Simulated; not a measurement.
Lr82+, 21 electrons, occupied as [Ar] 3d3 (the NIST ground configuration). Calculated with a radial shooting solver on a logarithmic mesh with Libxc functionals: scalar-relativistic Kohn-Sham, LB94 model potential, spin-polarised, spherical densities, finite nucleus; open shells are filled with parallel spins first (spin-orbit coupling, left out, can overturn this in heavy ions); Fermi nuclear charge, rms radius 5.95 fm (estimated from 0.836 A^(1/3) + 0.57 fm).

Normalised radial functions P(r) = r R(r), r in bohr:

```
   r/bohr * 2p down, o 3p up, + 3d down (the largest magnitude, 4.5, reaches the edge; | marks zero, & curves that meet)
 0.000489                             &
0.0006069                             &
0.0007472                             &
0.0009274                             &
 0.001151                             &
 0.001417                             &*
 0.001759                             +&
 0.002183                             +&
 0.002709                             +o*
 0.003336                             +o*
  0.00414                             + o*
 0.005138                             + o *
 0.006326                             +  o  *
 0.007851                             +   o   *
 0.009744                             +     o   *
    0.012                             |+     o     *
  0.01489                             |+       o       *
  0.01848                             | +       o         *
  0.02293                             |  +       o           *
  0.02824                             |    +      o             *
  0.03505                             |      +  o                *
  0.04349                             |     o   +               *
  0.05355                             |o           +         *
  0.06646                       o     |               + *
  0.08249                o            |           *     +
   0.1016           o                 |      *           +
    0.126          o                  |  *            +
   0.1564              o              |*          +
   0.1942                    o        *       +
    0.239                        o    *   +
   0.2967                            o*+
   0.3682                             &
```

2p down: eigenvalue -31059 eV, 0 radial nodes, <r> = 0.0459 bohr, 90 % of the charge inside 0.0752 bohr. 3p up: eigenvalue -12580.2 eV, 1 radial node at r = 0.0550 bohr, <r> = 0.124 bohr, 90 % of the charge inside 0.185 bohr. 3d down (empty): eigenvalue -11458.0 eV, 0 radial nodes, <r> = 0.112 bohr, 90 % of the charge inside 0.171 bohr.

Run time: the run behind this took 0.14 s of wall time on one thread (processor not recorded).
